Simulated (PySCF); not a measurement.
2-propylaniline, C9H13N

Geometry (Å), atoms numbered from 1 in this order:
```xyz
23

C    -3.304   -0.099   -0.047
C    -1.832   -0.221    0.309
C    -0.909   -0.109   -0.907
C     0.554   -0.183   -0.564
C     1.282   -1.353   -0.789
C     2.626   -1.469   -0.439
C     3.263   -0.380    0.153
C     2.564    0.799    0.383
C     1.209    0.917    0.036
N     0.516    2.083    0.320
H    -3.945   -0.192    0.843
H    -3.525    0.875   -0.514
H    -3.611   -0.880   -0.761
H    -1.639   -1.188    0.803
H    -1.553    0.551    1.046
H    -1.152   -0.912   -1.622
H    -1.132    0.832   -1.446
H     0.770   -2.199   -1.256
H     3.168   -2.397   -0.629
H     4.317   -0.444    0.435
H     3.069    1.652    0.846
H    -0.290    2.273   -0.261
H     1.089    2.903    0.471
```

Theory: PySCF 2.14.0, quadratic response CAM-B3LYP/def2-SVPD first hyperpolarisability, Taylor convention, gas phase. Geometry: PBE0-D3(BJ)/def2-SVP.

Task: Give the tensor of the second harmonic β(−2ω;ω,ω) at 1907 nm in the axes of these coordinates.

Result: In au, Taylor convention; rows are the first index (the induced dipole):
|  | xx | yy | zz | xy | xz | yz |
| --- | --- | --- | --- | --- | --- | --- |
| x | -45.0 | -86.4 | +13.8 | +59.4 | +22.9 | -23.9 |
| y | +57.4 | +109.9 | +16.7 | -88.0 | -24.7 | +40.7 |
| z | +22.2 | +41.2 | +18.6 | -24.2 | +13.4 | +16.6 |

Norm of βᵢ = ⅓ Σⱼ (βᵢⱼⱼ + βⱼᵢⱼ + βⱼⱼᵢ): 234.9 au, hyper-Rayleigh value 99.1 au.

Timing: the PySCF run behind this (23 atoms in its input) needed 2 min on one thread of Arm Neoverse V1, with a peak memory of 1.4 GiB. The host was shared, so the time is rough.
